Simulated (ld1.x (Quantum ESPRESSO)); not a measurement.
LDA (PZ) TM dataset for barium, scalar-relativistic all-electron reference.

barium, norm-conserving Troullier–Martins (Kleinman–Bylander form), made with ld1.x (Quantum ESPRESSO) 7.5 (LDA (PZ), scalar-relativistic). Core [Kr] 4d10 5s2, reference 5p6 5d0 6s2 6p0. Waves: 6s (bound): rc 4.05 bohr; 5p (bound): rc 2.20 bohr; 5d (bound, empty): rc 3.70 bohr. Local part: all-electron potential smoothed inside 2.15 bohr (lloc = -1). Core correction: Bessel-smoothed model core inside 1.70 bohr.

Task: Does the generator finish with these settings?

Result: Yes, a potential is produced and its reference levels are reproduced.

Task: Estimate the cutoffs (Ry, on a coarse ladder) from which the occupation-weighted sum of valence levels, in a spherical-Bessel basis at the reference potential, stays within 10 and 1 mRy of its value at 400 Ry.

Result: 21 Ry and 40 Ry.

Task: What does a ghost test show?

Result: Ghost state, extra bound levels that the all-electron valence spectrum of the same l lacks: s at -64.0 eV. A true bound ghost makes a file unfit for plane-wave use. The logarithmic derivative shows an extra or strongly shifted pseudo pole above the reference energy (s near 1.37 Ry).

Task: Which valence shell sets the plane-wave cutoff?

Result: 5p: its level needs 25 Ry to come within 1 mRy, against 6 Ry for 6s.

Task: Tests: 5p6 5d0 6s1 6p0; 5p6 5d0 6s0 6p0; 5p6 5d0 6s1.5 6p0; 5p6 5d1 6s1 6p0; 5p6 5d1 6s0 6p0; 5p6 5d0 6s1 6p1; 5p6 5d0 6s0 6p1. Which has the largest error in its energy relative to the reference configuration, and how large is it?

Result: 5p6 5d1 6s0 6p0, with -34 meV (all-electron minus pseudo) on +6.27 eV.

The run behind this took 3.1 s (wall time) on one thread (processor not recorded).
